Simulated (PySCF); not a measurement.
PySCF job for C₃H₉NSi, SMILES N[SiH2]C1CC1, PBE/def2-TZVP. Coordinates come from a B3LYP-D3(BJ)/def2-SVP optimisation. One conformer was computed; it need not be the lowest.

```python
import numpy as np
from pyscf import gto, scf, dft, lo
from pyscf.data import radii
from pyscf.prop.polarizability import rks as pol

mol = gto.M(
    atom='''
    N     2.29749456    0.31044856    0.16643982
    Si    0.84285828   -0.26515662   -0.58925903
    C    -0.76646074    0.51457081   -0.03203981
    C    -1.48430748   -0.00883586    1.20008489
    C    -2.06423943   -0.26426880   -0.15796384
    H     2.74024371    1.15402409   -0.18452216
    H     2.40967791    0.24314868    1.17383894
    H     0.69731102   -1.72558649   -0.29979358
    H     1.02955763   -0.03916206   -2.05319635
    H    -0.85723269    1.59556821   -0.19605748
    H    -1.04422588   -0.85499584    1.73908345
    H    -1.98318289    0.71686412    1.84903603
    H    -2.96350403    0.28512103   -0.45078377
    H    -2.02107665   -1.28472609   -0.55354467
    ''',
    basis='def2-TZVP',
    charge=0,
    spin=0,
    max_memory=1600,
    verbose=4,
)
mf = dft.RKS(mol, xc='pbe').density_fit(auxbasis='def2-universal-jkfit')
mf.grids.level = 3
mf.conv_tol = 1e-10
mf.max_cycle = 100
mf.kernel()
mf.analyze()

# [left out here: the lines that compute and print the populations, bond orders and multipoles]
```

Program output:

```
PySCF version 2.14.0

[INPUT] verbose = 4
[INPUT] num. atoms = 14
[INPUT] num. electrons = 48
[INPUT] charge = 0
[INPUT] spin (= nelec alpha-beta = 2S) = 0
[INPUT] symmetry False subgroup None
[INPUT] Mole.unit = angstrom
[INPUT] Symbol           X                Y                Z      unit          X                Y                Z       unit  Magmom
[INPUT]  1 N      2.297494560000   0.310448560000   0.166439820000 AA    4.341635491078   0.586662754166   0.314525676022 Bohr   0.0
[INPUT]  2 Si     0.842858280000  -0.265156620000  -0.589259030000 AA    1.592771311022  -0.501073391915  -1.113538183127 Bohr   0.0
[INPUT]  3 C     -0.766460740000   0.514570810000  -0.032039810000 AA   -1.448400883831   0.972397902596  -0.060546465983 Bohr   0.0
[INPUT]  4 C     -1.484307480000  -0.008835860000   1.200084890000 AA   -2.804934621843  -0.016697355475   2.267831768329 Bohr   0.0
[INPUT]  5 C     -2.064239430000  -0.264268800000  -0.157963840000 AA   -3.900847178228  -0.499395655267  -0.298508395185 Bohr   0.0
[INPUT]  6 H      2.740243710000   1.154024090000  -0.184522160000 AA    5.178310126462   2.180789471250  -0.348696346313 Bohr   0.0
[INPUT]  7 H      2.409677910000   0.243148680000   1.173838940000 AA    4.553631298314   0.459484412750   2.218234110950 Bohr   0.0
[INPUT]  8 H      0.697311020000  -1.725586490000  -0.299793580000 AA    1.317726851441  -3.260885870350  -0.566527760103 Bohr   0.0
[INPUT]  9 H      1.029557630000  -0.039162060000  -2.053196350000 AA    1.945581950156  -0.074005567874  -3.879978781457 Bohr   0.0
[INPUT] 10 H     -0.857232690000   1.595568210000  -0.196057480000 AA   -1.619935009124   3.015186929963  -0.370494941872 Bohr   0.0
[INPUT] 11 H     -1.044225880000  -0.854995840000   1.739083450000 AA   -1.973300925383  -1.615707975242   3.286391428264 Bohr   0.0
[INPUT] 12 H     -1.983182890000   0.716864120000   1.849036030000 AA   -3.747672517023   1.354676855327   3.494171691153 Bohr   0.0
[...]
MO #190 energy= 4.12035964459207   occ= 0
MO #191 energy= 4.19495783489512   occ= 0
MO #192 energy= 4.22648605544362   occ= 0
MO #193 energy= 4.28483676571369   occ= 0
MO #194 energy= 4.31358576171798   occ= 0
MO #195 energy= 4.33078674275949   occ= 0
MO #196 energy= 4.3993709191425    occ= 0
MO #197 energy= 4.44637767090075   occ= 0
MO #198 energy= 4.61678075607675   occ= 0
MO #199 energy= 4.63448806423987   occ= 0
MO #200 energy= 4.69898096289445   occ= 0
MO #201 energy= 4.70987658962913   occ= 0
MO #202 energy= 4.76979259901962   occ= 0
MO #203 energy= 4.847609029305     occ= 0
MO #204 energy= 4.90407453649283   occ= 0
MO #205 energy= 4.94337720515167   occ= 0
MO #206 energy= 5.205337705106     occ= 0
MO #207 energy= 5.55376766377783   occ= 0
MO #208 energy= 6.12020547164145   occ= 0
MO #209 energy= 6.26863486197574   occ= 0
MO #210 energy= 6.60846205422579   occ= 0
MO #211 energy= 11.3639787397553   occ= 0
MO #212 energy= 22.0791456359179   occ= 0
MO #213 energy= 22.1163007447745   occ= 0
MO #214 energy= 22.131809709927    occ= 0
MO #215 energy= 31.3928269997122   occ= 0
 ** Mulliken pop on meta-lowdin orthogonal AOs  **
 ** Mulliken pop  **
pop of  0 N 1s            1.99989
pop of  0 N 2s            1.33774
pop of  0 N 3s            0.00199
pop of  0 N 4s            0.00197
pop of  0 N 5s            0.00013
pop of  0 N 2px           1.54094
pop of  0 N 2py           1.49560
pop of  0 N 2pz           1.29661
pop of  0 N 3px           0.01488
pop of  0 N 3py           0.01215
pop of  0 N 3pz           0.00308
pop of  0 N 4px           0.00107
pop of  0 N 4py           0.00085
pop of  0 N 4pz           0.00057
pop of  0 N 3dxy          0.00193
pop of  0 N 3dyz          0.00052
pop of  0 N 3dz^2         0.00154
pop of  0 N 3dxz          0.00081
pop of  0 N 3dx2-y2       0.00140
pop of  0 N 4dxy          0.00031
pop of  0 N 4dyz          0.00003
pop of  0 N 4dz^2         0.00008
pop of  0 N 4dxz          0.00026
pop of  0 N 4dx2-y2       0.00009
pop of  0 N 4f-3          0.00026
pop of  0 N 4f-2          0.00030
pop of  0 N 4f-1          0.00007
pop of  0 N 4f+0          0.00072
pop of  0 N 4f+1          0.00011
pop of  0 N 4f+2          0.00011
pop of  0 N 4f+3          0.00042
pop of  1 Si 1s           1.99998
pop of  1 Si 2s           1.99956
pop of  1 Si 3s           1.02682
pop of  1 Si 4s           0.00336
pop of  1 Si 5s           0.00031
pop of  1 Si 2px          1.99979
pop of  1 Si 2py          1.99978
pop of  1 Si 2pz          1.99978
pop of  1 Si 3px          0.62316
pop of  1 Si 3py          0.79574
pop of  1 Si 3pz          0.77656
pop of  1 Si 4px          0.00943
pop of  1 Si 4py          0.00762
pop of  1 Si 4pz          0.00667
pop of  1 Si 5px          0.00154
pop of  1 Si 5py          0.00075
pop of  1 Si 5pz          0.00081
pop of  1 Si 6px          0.00020
pop of  1 Si 6py          0.00010
pop of  1 Si 6pz          0.00010
pop of  1 Si 3dxy         0.00663
pop of  1 Si 3dyz         0.00579
pop of  1 Si 3dz^2        0.00882
pop of  1 Si 3dxz         0.00522
pop of  1 Si 3dx2-y2      0.01246
pop of  1 Si 4dxy         0.00126
pop of  1 Si 4dyz         0.00035
pop of  1 Si 4dz^2        0.00280
pop of  1 Si 4dxz         0.00134
pop of  1 Si 4dx2-y2      0.00291
pop of  1 Si 4f-3         0.00081
pop of  1 Si 4f-2         0.00011
pop of  1 Si 4f-1         0.00021
pop of  1 Si 4f+0         0.00074
pop of  1 Si 4f+1         0.00030
pop of  1 Si 4f+2         0.00025
pop of  1 Si 4f+3         0.00055
pop of  2 C 1s            1.99985
pop of  2 C 2s            1.04739
pop of  2 C 3s            0.00230
pop of  2 C 4s            0.00269
pop of  2 C 5s            0.00033
pop of  2 C 2px           1.09318
pop of  2 C 2py           1.10173
pop of  2 C 2pz           1.09899
pop of  2 C 3px           0.00213
pop of  2 C 3py           0.00237
pop of  2 C 3pz           0.00260
pop of  2 C 4px           0.00152
pop of  2 C 4py           0.00038
pop of  2 C 4pz           0.00040
pop of  2 C 3dxy          0.00215
pop of  2 C 3dyz          0.00087
pop of  2 C 3dz^2         0.00116
pop of  2 C 3dxz          0.00159
pop of  2 C 3dx2-y2       0.00045
pop of  2 C 4dxy          0.00028
pop of  2 C 4dyz          0.00009
pop of  2 C 4dz^2         0.00029
pop of  2 C 4dxz          0.00038
pop of  2 C 4dx2-y2       0.00049
pop of  2 C 4f-3          0.00105
pop of  2 C 4f-2          0.00033
pop of  2 C 4f-1          0.00020
pop of  2 C 4f+0          0.00044
pop of  2 C 4f+1          0.00016
pop of  2 C 4f+2          0.00025
pop of  2 C 4f+3          0.00006
pop of  3 C 1s            1.99985
pop of  3 C 2s            0.99493
pop of  3 C 3s            0.00256
pop of  3 C 4s            0.00076
pop of  3 C 5s            0.00007
pop of  3 C 2px           1.12006
pop of  3 C 2py           1.12935
pop of  3 C 2pz           0.96593
pop of  3 C 3px           0.00225
pop of  3 C 3py           0.00224
pop of  3 C 3pz           0.00428
pop of  3 C 4px           0.00081
pop of  3 C 4py           0.00036
pop of  3 C 4pz           0.00025
pop of  3 C 3dxy          0.00126
pop of  3 C 3dyz          0.00054
pop of  3 C 3dz^2         0.00349
pop of  3 C 3dxz          0.00071
pop of  3 C 3dx2-y2       0.00061
pop of  3 C 4dxy          0.00013
pop of  3 C 4dyz          0.00045
pop of  3 C 4dz^2         0.00012
pop of  3 C 4dxz          0.00030
pop of  3 C 4dx2-y2       0.00006
pop of  3 C 4f-3          0.00008
pop of  3 C 4f-2          0.00080
pop of  3 C 4f-1          0.00016
pop of  3 C 4f+0          0.00059
pop of  3 C 4f+1          0.00009
pop of  3 C 4f+2          0.00024
pop of  3 C 4f+3          0.00019
pop of  4 C 1s            1.99985
pop of  4 C 2s            0.99383
pop of  4 C 3s            0.00255
pop of  4 C 4s            0.00078
pop of  4 C 5s            0.00007
pop of  4 C 2px           1.03365
pop of  4 C 2py           1.10671
pop of  4 C 2pz           1.07213
pop of  4 C 3px           0.00310
pop of  4 C 3py           0.00267
pop of  4 C 3pz           0.00284
pop of  4 C 4px           0.00039
pop of  4 C 4py           0.00034
pop of  4 C 4pz           0.00053
pop of  4 C 3dxy          0.00188
pop of  4 C 3dyz          0.00079
pop of  4 C 3dz^2         0.00104
pop of  4 C 3dxz          0.00197
pop of  4 C 3dx2-y2       0.00093
pop of  4 C 4dxy          0.00027
pop of  4 C 4dyz          0.00017
pop of  4 C 4dz^2         0.00020
pop of  4 C 4dxz          0.00011
pop of  4 C 4dx2-y2       0.00030
pop of  4 C 4f-3          0.00082
pop of  4 C 4f-2          0.00034
pop of  4 C 4f-1          0.00006
pop of  4 C 4f+0          0.00045
pop of  4 C 4f+1          0.00014
pop of  4 C 4f+2          0.00036
pop of  4 C 4f+3          0.00001
pop of  5 H 1s            0.75351
pop of  5 H 2s            0.00488
pop of  5 H 3s            0.00391
pop of  5 H 2px           0.00114
pop of  5 H 2py           0.00105
pop of  5 H 2pz           0.00032
pop of  6 H 1s            0.75640
pop of  6 H 2s            0.00487
pop of  6 H 3s            0.00389
pop of  6 H 2px           0.00097
pop of  6 H 2py           0.00082
pop of  6 H 2pz           0.00064
pop of  7 H 1s            1.10747
pop of  7 H 2s            0.00262
pop of  7 H 3s            0.00099
pop of  7 H 2px           0.00010
pop of  7 H 2py           0.00317
pop of  7 H 2pz           0.00027
pop of  8 H 1s            1.09792
pop of  8 H 2s            0.00282
pop of  8 H 3s            0.00064
pop of  8 H 2px           0.00013
pop of  8 H 2py           0.00016
pop of  8 H 2pz           0.00315
pop of  9 H 1s            0.87054
pop of  9 H 2s            0.00402
pop of  9 H 3s            0.00244
pop of  9 H 2px           0.00021
pop of  9 H 2py           0.00052
pop of  9 H 2pz           0.00021
pop of  10 H 1s           0.87720
pop of  10 H 2s           0.00397
pop of  10 H 3s           0.00251
pop of  10 H 2px          0.00026
pop of  10 H 2py          0.00044
pop of  10 H 2pz          0.00028
pop of  11 H 1s           0.87060
pop of  11 H 2s           0.00415
pop of  11 H 3s           0.00253
pop of  11 H 2px          0.00030
pop of  11 H 2py          0.00036
pop of  11 H 2pz          0.00032
pop of  12 H 1s           0.86979
pop of  12 H 2s           0.00421
pop of  12 H 3s           0.00254
pop of  12 H 2px          0.00048
pop of  12 H 2py          0.00027
pop of  12 H 2pz          0.00023
pop of  13 H 1s           0.87424
pop of  13 H 2s           0.00400
pop of  13 H 3s           0.00255
pop of  13 H 2px          0.00017
pop of  13 H 2py          0.00055
pop of  13 H 2pz          0.00025
 [note: PySCF takes these on meta-Lowdin orbitals]
 ** Mulliken atomic charges  **
charge of    0N =     -0.71643
charge of    1Si =      0.69737
charge of    2C =     -0.36613
charge of    3C =     -0.23353
charge of    4C =     -0.22930
charge of    5H =      0.23518
charge of    6H =      0.23242
charge of    7H =     -0.11461
charge of    8H =     -0.10484
charge of    9H =      0.12205
charge of   10H =      0.11534
charge of   11H =      0.12175
charge of   12H =      0.12248
charge of   13H =      0.11824
Dipole moment(X, Y, Z, Debye): -0.16087,  1.30510,  0.96837
Mulliken charges [-0.5964  0.2809 -0.1356 -0.2363 -0.2249  0.2259  0.2248 -0.0471 -0.0388
  0.1008  0.111   0.1103  0.1115  0.114 ] spin [0. 0. 0. 0. 0. 0. 0. 0. 0. 0. 0. 0. 0. 0.]
lowdin charges [-0.2713  0.1792 -0.3413 -0.2446 -0.2403  0.1551  0.1541 -0.0273 -0.0304
  0.145   0.13    0.1298  0.1304  0.1317] spin [0. 0. 0. 0. 0. 0. 0. 0. 0. 0. 0. 0. 0. 0.]
meta_lowdin charges [-0.7164  0.6974 -0.3661 -0.2335 -0.2293  0.2352  0.2324 -0.1146 -0.1048
  0.1221  0.1153  0.1218  0.1225  0.1182] spin [0. 0. 0. 0. 0. 0. 0. 0. 0. 0. 0. 0. 0. 0.]
IAO charges [-0.8392  0.8641 -0.4513 -0.2891 -0.2853  0.2678  0.265  -0.1431 -0.1321
  0.1512  0.1435  0.1506  0.1514  0.1465] spin [0. 0. 0. 0. 0. 0. 0. 0. 0. 0. 0. 0. 0. 0.]
bond order N1-Si2: Mayer 1.179, Wiberg (Lowdin) 1.544
bond order Si2-C3: Mayer 0.952, Wiberg (Lowdin) 1.107
bond order Si2-C4: Mayer 0.057, Wiberg (Lowdin) 0.158
bond order C3-C4: Mayer 0.954, Wiberg (Lowdin) 1.236
bond order Si2-C5: Mayer 0.055, Wiberg (Lowdin) 0.158
bond order C3-C5: Mayer 0.926, Wiberg (Lowdin) 1.233
bond order C4-C5: Mayer 1.011, Wiberg (Lowdin) 1.299
bond order N1-H6: Mayer 0.919, Wiberg (Lowdin) 0.958
bond order N1-H7: Mayer 0.919, Wiberg (Lowdin) 0.959
bond order Si2-H8: Mayer 0.932, Wiberg (Lowdin) 0.902
bond order Si2-H9: Mayer 0.948, Wiberg (Lowdin) 0.912
bond order C3-H10: Mayer 0.931, Wiberg (Lowdin) 0.820
bond order C4-H11: Mayer 0.953, Wiberg (Lowdin) 0.871
bond order C4-H12: Mayer 0.945, Wiberg (Lowdin) 0.873
bond order C5-H13: Mayer 0.945, Wiberg (Lowdin) 0.872
bond order C5-H14: Mayer 0.956, Wiberg (Lowdin) 0.870
dipole / D [-0.1609  1.3051  0.9684] traceless quadrupole (Buckingham) / D A [[-0.434   3.7198  3.1375]
 [ 3.7198  0.8909 -0.6171]
 [ 3.1375 -0.6171 -0.457 ]]
ESP charges [-0.9963  0.4791 -0.2769 -0.3028 -0.3511  0.3869  0.3953 -0.0572 -0.0868
  0.1729  0.1644  0.1498  0.1745  0.1482]
Isotropic polarizability 70.1855922227
Polarizability anisotropy 17.0425447441
```

Self-consistency was reached.

Cost: very roughly 60 core-seconds.
